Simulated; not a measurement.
Kinetic energies: the exact non-interacting value of the Kohn-Sham orbitals and orbital-free approximations, in hartree. Species: Fr+ [Rn]; Ba [Xe] 6s2; Cs [Xe] 6s1. All-electron calculation, non-relativistic Kohn-Sham, LDA (Slater exchange, Perdew-Wang correlation), spin-polarised, spherical densities, point nucleus. Program: a radial shooting solver on a logarithmic mesh with Libxc functionals. Every spin shell is full or empty, so the densities are truly spherical. Functionals are evaluated on that one density, not self-consistently.

functional,Fr+,Ba,Cs
exact,22463.4,7876.22,7546.74
Thomas-Fermi,21457,7470.1,7156.4
von Weizsacker,7724.8,3151.5,3036.9
TF + vW,29182,10622,10193
TF + vW/9,22316,7820.3,7493.9
TF + vW/5,23002,8100.4,7763.8
LC94,22472,7878.5,7549.7
APBEK,22477,7882.1,7553.3
revAPBEK,22506,7895.2,7566.0
Perdew 92,22317,7821.0,7494.5
Thakkar,22286,7825.0,7499.0
Pearson,22284,7803.6,7477.6
LKT,25925,9318.3,8938.6
PG1,25160,9006.1,8637.7
Ernzerhof,22361,7840.6,7513.6

Run times: 3 timed runs behind this took 0.27 to 0.33 s of wall time each, on one thread (processor not recorded).
